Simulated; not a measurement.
The same substitution along the group Mg, Zn, Cd.

Computed with an electronic-structure code on PBE0-D4/def2-TZVP structures; ΔE is electronic, products minus reactants. CCSD(T)/CBS adds triple-zeta CCSD(T) − MP2 to the extrapolated MP2 energy (def2 sets, frozen cores). Functionals use def2-TZVPP. B3LYP here is the variant with VWN-RPA as its local correlation; programs differ in this. def2 core potentials past Kr. For Cd, Ga, Mg outer-core shells are correlated without core-valence functions, which leaves a few kJ/mol of doubt a bond. Scalar relativity is left out up to krypton. One conformer a species, not always the lowest.

| reaction | B2PLYP (kJ/mol) | ωB97M-V (kJ/mol) | ωB97X-V (kJ/mol) | B3LYP-D4 (kJ/mol) | CCSD(T)/CBS(def2) (kJ/mol) |
| --- | --- | --- | --- | --- | --- |
| `C[CH2][Mg][NH2]` + `[NH2][GaH][CH2]F` → `C[NH][GaH][CH2]F` + `[CH3][Mg][NH2]` | 13 | 14 | 12 | 9 | 14 |
| `C[CH2][Zn][NH2]` + `[NH2][GaH][CH2]F` → `C[NH][GaH][CH2]F` + `[CH3][Zn][NH2]` | 17 | 19 | 17 | 15 | 19 |
| `C[CH2][Cd][NH2]` + `[NH2][GaH][CH2]F` → `C[NH][GaH][CH2]F` + `[CH3][Cd][NH2]` | 18 | 19 | 17 | 16 | 20 |

Largest T1 diagnostic: 0.014, for `[CH3][Zn][NH2]`.

Wall times of runs on species here (8 to 12 atoms): PBE0-D4/def2-TZVPP single point (8 runs), 1.1 to 3.6 s each; PBE0-D4/def2-TZVP vibrational analysis (7 runs), 32 s to 5.5 min each. They ran on 2 to 4 threads of various Arm Neoverse and Intel Xeon processors (where recorded). Some hosts were shared, and the program was a development build.
